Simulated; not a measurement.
Yb2+, configuration [Xe] 4f14. Method: scalar-relativistic Kohn-Sham, Wu-Cohen GGA, spin-polarised, spherical densities, finite nucleus; Fermi nuclear charge, rms radius 5.3108 fm; computed with a radial shooting solver on a logarithmic mesh with Libxc functionals.

Unscreened Slater integrals over Kohn-Sham orbitals (hartree). They are taken over the spin-up orbitals.

| integral | value |
|---|---|
| F0(4f,4f) | 1.2179 |
| F2(4f,4f) | 0.56144 |
| F4(4f,4f) | 0.34910 |
| F6(4f,4f) | 0.25030 |
| F0(4f,5p) | 0.75239 |
| F2(4f,5p) | 0.25160 |
| G2(4f,5p) | 0.13597 |
| G4(4f,5p) | 0.10272 |
| F0(4f,5s) | 0.86110 |
| G3(4f,5s) | 0.16113 |
| F0(4f,4d) | 1.3820 |
| F2(4f,4d) | 0.64992 |
| F4(4f,4d) | 0.41231 |
| G1(4f,4d) | 0.75912 |
| G3(4f,4d) | 0.47602 |
| G5(4f,4d) | 0.33633 |
| F0(5p,5p) | 0.62648 |
| F2(5p,5p) | 0.33571 |
| F0(5p,5s) | 0.67698 |
| G1(5p,5s) | 0.44722 |
| F0(5p,4d) | 0.79164 |
| F2(5p,4d) | 0.20808 |
| G1(5p,4d) | 0.055694 |
| G3(5p,4d) | 0.054126 |
| F0(5s,5s) | 0.74538 |
| F0(5s,4d) | 0.91882 |
| G2(5s,4d) | 0.092231 |
| F0(4d,4d) | 1.6080 |
| F2(4d,4d) | 0.81562 |
| F4(4d,4d) | 0.54530 |

Timing: the calculation behind this took 0.3 s of wall time on one thread (processor not recorded).
